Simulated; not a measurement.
Cd II, configuration [Kr] 4d10 5s1.

Calculated with a radial shooting solver on a logarithmic mesh with Libxc functionals: Dirac Kohn-Sham, PBE, spin-unpolarised, spherical densities, finite nucleus; Fermi nuclear charge, rms radius 4.6087 fm.

Energy parts (Ry):
total: -11191.13554
kinetic: 11734.69464
electron-nucleus: -27121.94617
Hartree: 4505.07200
exchange-correlation: -308.95601

Orbitals (lengths in bohr, moments of r in powers of bohr; <r^-3> diverges for s and p1/2):
1s1/2: occ. 2; eigenvalue (Ry) -1948.962; <1/r> 50.64; <r^4> 4.065e-06; small-component weight 3.10e-02
2s1/2: occ. 2; eigenvalue (Ry) -289.8168; <1/r> 11.69; <r^4> 0.0007161; small-component weight 6.51e-03
2p1/2: occ. 2; eigenvalue (Ry) -269.8516; <1/r> 11.67; <r^4> 0.0004648; small-component weight 6.52e-03
2p3/2: occ. 4; eigenvalue (Ry) -255.7059; <1/r> 10.94; <r^-3> 3751; <r^4> 0.0005392; small-component weight 6.25e-03
3s1/2: occ. 2; eigenvalue (Ry) -54.54393; <1/r> 4.105; <r^4> 0.03301; small-component weight 1.85e-03
3p1/2: occ. 2; eigenvalue (Ry) -46.54202; <1/r> 4.011; <r^4> 0.03247; small-component weight 1.79e-03
3p3/2: occ. 4; eigenvalue (Ry) -44.01581; <1/r> 3.832; <r^-3> 681.7; <r^4> 0.03652; small-component weight 1.72e-03
3d3/2: occ. 4; eigenvalue (Ry) -29.85573; <1/r> 3.671; <r^-3> 105.5; <r^4> 0.03243; small-component weight 1.60e-03
3d5/2: occ. 6; eigenvalue (Ry) -29.34242; <1/r> 3.624; <r^-3> 99.08; <r^4> 0.03367; small-component weight 1.58e-03
4s1/2: occ. 2; eigenvalue (Ry) -8.42876; <1/r> 1.580; <r^4> 1.156; small-component weight 4.77e-04
4p1/2: occ. 2; eigenvalue (Ry) -5.86515; <1/r> 1.459; <r^4> 1.611; small-component weight 4.18e-04
4p3/2: occ. 4; eigenvalue (Ry) -5.43759; <1/r> 1.401; <r^-3> 115.2; <r^4> 1.842; small-component weight 3.95e-04
4d3/2: occ. 4; eigenvalue (Ry) -1.53852; <1/r> 1.071; <r^-3> 10.98; <r^4> 7.422; small-component weight 2.46e-04
4d5/2: occ. 6; eigenvalue (Ry) -1.48672; <1/r> 1.055; <r^-3> 10.15; <r^4> 7.932; small-component weight 2.40e-04
5s1/2: occ. 1; eigenvalue (Ry) -0.95965; <1/r> 0.4831; <r^4> 101.9; small-component weight 5.53e-05
5p1/2: occ. 0; eigenvalue (Ry) -0.55885; <1/r> 0.3740; <r^4> 283.0; small-component weight 3.26e-05
5p3/2: occ. 0; eigenvalue (Ry) -0.53456; <1/r> 0.3602; <r^-3> 6.533; <r^4> 321.1; small-component weight 3.04e-05

The highest occupied level is 5s1/2 at -13.057 eV. The density falls to 0.001 e/bohr^3 at r = 3.86 bohr. Summed over all electrons, <r^2> = 38.35 bohr^2, which gives a Langevin (diamagnetic) susceptibility term of -30.4 x 10^-6 cm^3/mol. The electron density at the nucleus is 1.595e+05 e/bohr^3. For comparison, the ionisation energy in NIST's Atomic Spectra Database is 16.908 eV (measured). In exact Kohn-Sham theory the highest level is minus the ionisation energy, but local and semilocal functionals leave it too shallow, through self-interaction and a potential that decays too fast; potentials with the right tail come closer.

Beside tabulated values, note that spin-unpolarised runs miss the spin-polarisation part of the exchange energy of open shells.

Timing: the run behind this took 0.11 s (wall time) on one thread of Arm Neoverse V2. The host was shared with other jobs.
